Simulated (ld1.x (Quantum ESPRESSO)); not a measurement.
## Logarithmic derivatives: V, TM

```json
{
 "Element": "V",
 "Generator": "ld1.x (Quantum ESPRESSO) 7.5",
 "Type": "norm-conserving Troullier–Martins (Kleinman–Bylander form)",
 "Functional": "PBEsol",
 "Relativity": "scalar-relativistic",
 "Frozen core": "[Ar]",
 "Valence charge": "5",
 "Reference configuration": "3d3 4s2 4p0",
 "Partial waves": "4s (bound): rc 1.90 bohr; 3d (bound): rc 1.90 bohr; 4p (bound, empty): rc 2.45 bohr",
 "Local potential": "the p channel",
 "Core correction": "Bessel-smoothed model core inside 0.90 bohr"
}
```

The phase is arctan(r·u′/u) with u = r·R(r), unwrapped; energies in Ry, scanned from -2 to 5 Ry. A pole is an energy at which the radial function vanishes at the test radius. The pseudo phase is shifted by a multiple of π to meet the all-electron one at the reference energy, and phase errors are pseudo minus all-electron; the curves can meet again beyond the range given. Levels narrower than the energy grid can be missing from the lists of poles.

| channel | radius (bohr) | reference energy (Ry) | poles, all-electron | poles, pseudo | unbroken range about the reference energy with phases within 0.05 rad | phase error 1 Ry above the reference energy (rad) |
| --- | --- | --- | --- | --- | --- | --- |
| s | 2.64 | -0.35 | 2.02 | 2.54 | below 2.5 | +0.022 |
| p | 2.64 | -0.10 | 2.94 | 2.08 | below 0.4 | -0.091 |
| d | 2.64 | -0.38 | -0.16, 4.40 | -0.14 | -0.5 to 0.2 | +0.097 |

Note: ghost state, extra bound levels that the all-electron valence spectrum of the same l lacks: s at -253.8 eV. A true bound ghost makes a file unfit for plane-wave use.

Phases in the s channel:

```
E (Ry)  all-electron  pseudo
 -2.00         1.228   1.235
 -1.52         1.145   1.152
 -1.04         0.984   0.991
 -0.56         0.570   0.572
 -0.08        -0.455  -0.449
  0.40        -1.129  -1.110
  0.88        -1.367  -1.342
  1.36        -1.480  -1.450
  1.84        -1.550  -1.513
  2.32        -1.601  -1.555
  2.80        -1.646  -1.587
  3.28        -1.690  -1.613
  3.76        -1.742  -1.637
  4.24        -1.811  -1.659
  4.72        -1.923  -1.688
```

The calculation behind this took 1.2 s of wall time on one thread (processor not recorded).
